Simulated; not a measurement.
Wavefunction ladder for C2H4Cl2Si (`Cl[Si]1(Cl)CC1`)

Cartesian coordinates in Å:
```
Cl -0.3308 1.4451 -2.2886
Si 0.2233 -0.0006 -0.9738
Cl 1.2945 -1.4481 -1.9137
C 0.5292 0.3969 0.7682
C -0.8112 -0.3960 0.4613
H 1.2767 -0.1529 1.3315
H 0.3972 1.4123 1.1286
H -1.7293 0.1542 0.6421
H -0.8496 -1.4110 0.8445
```

The species carries charge 0 and has multiplicity 1. The geometry is a stationary point of PBE0-D4/def2-TZVP. Frozen core, restricted reference, the Gaussian-basis code of the program. CBS rows extrapolate triple and quadruple zeta; past MP2 they add the triple-zeta difference.

```
     basis      HF (Eh)  MP2 corr.
  def2-SVP  -1285.61563   -0.63258
def2-TZVPP  -1286.12698   -0.82951
def2-QZVPP  -1286.16495   -0.89936
```

Q: Estimate the CCSD correlation energy and the (T) correction in each basis where they were run (hartree).

A: 
| basis | CCSD corr. | (T) |
| --- | --- | --- |
| def2-SVP | -0.68421 | -0.01971 |
| def2-TZVPP | -0.88271 | -0.03962 |
| CBS(def2) | -1.00431 | as TZ |

Wall-clock times of runs on this molecule (9 atoms): PBE0-D4/def2-SVP single point, 1.2 s; PBE0-D4/def2-QZVPP single point, 11 s; MP2/def2-QZVPP single point, 22 s; PBE0-D4/def2-TZVP vibrational analysis, 2.7 min. They ran on 4 threads of Arm Neoverse V1. The hosts were shared with other jobs. The program was a development build.
